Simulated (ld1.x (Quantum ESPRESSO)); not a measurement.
**Plane-wave convergence, PAW potential for Pm**

| Item | Value |
| --- | --- |
| Element | Pm |
| Generator | ld1.x (Quantum ESPRESSO) 7.5 |
| Type | PAW |
| Functional | PBEsol |
| Relativity | scalar-relativistic |
| Frozen core | [Kr] 4d10 |
| Valence charge | 15 |
| Reference configuration | 4f5 5s2 5p6 5d1 6s1 6p0 |
| Partial waves | 5s (bound): rcut 1.85, rcutus 2.15 bohr; 6s (bound): rcut 1.85, rcutus 2.15 bohr; 5p (bound): rcut 2.25, rcutus 3.30 bohr; 6p (bound, empty): rcut 2.25, rcutus 3.30 bohr; 5d (bound): rcut 3.40, rcutus 4.20 bohr; 5d channel at 3.65 Ry: rcut 3.40, rcutus 4.20 bohr; 4f (bound): rcut 1.25, rcutus 1.65 bohr; 4f channel at 0.9 Ry: rcut 1.25, rcutus 1.65 bohr |
| Local potential | all-electron potential smoothed inside 3.95 bohr (lloc = -2) |
| Core correction | Bessel-smoothed model core inside 1.30 bohr |
| Augmentation charge | PSQ, inside the norm-conserving radii |

The pseudo-atom Hamiltonian at the reference potential is diagonalised in spherical Bessel functions j_l(qr) that vanish at 20 bohr, with q² up to the cutoff. All-electron valence levels (Ry): 5s -2.9945, 6s -0.2327, 5p -1.5876, 6p -0.0754, 5d -0.0888, 4f -0.0831.

Task: How do the lowest levels (Ry) of each channel move with the cutoff, and are there ghosts?

Result:

```
cutoff (Ry)     s #1     s #2    s #3     p #1     p #2     d #1    d #2     f #1  Σ f·Δε (mRy)
          8  -2.9768  -0.2215  0.0032  -1.5873  -0.0585  -0.0888  0.0460   0.0853         890.3
         15  -2.9942  -0.2319  0.0013  -1.5875  -0.0749  -0.0888  0.0460   0.0852         843.2
         30  -2.9945  -0.2327  0.0012  -1.5876  -0.0753  -0.0888  0.0460   0.0376         603.6
         45  -2.9945  -0.2327  0.0011  -1.5876  -0.0753  -0.0888  0.0460  -0.0788          21.4
         70  -2.9945  -0.2327  0.0011  -1.5876  -0.0753  -0.0888  0.0460  -0.0825           2.8
        100  -2.9945  -0.2327  0.0011  -1.5876  -0.0753  -0.0888  0.0460  -0.0830           0.5
        400  -2.9945  -0.2327  0.0011  -1.5876  -0.0753  -0.0888  0.0460  -0.0831           0.0
```

Result: no extra level below or beside the all-electron valence levels (s, p, d, f tested); 10 mRy is reached at 50 Ry and 1 mRy at 80 Ry.

Test run stopped at test 1 of 7 (negative rho).

Cost: the run behind this took 1.8 s (wall time) on one thread (processor not recorded).
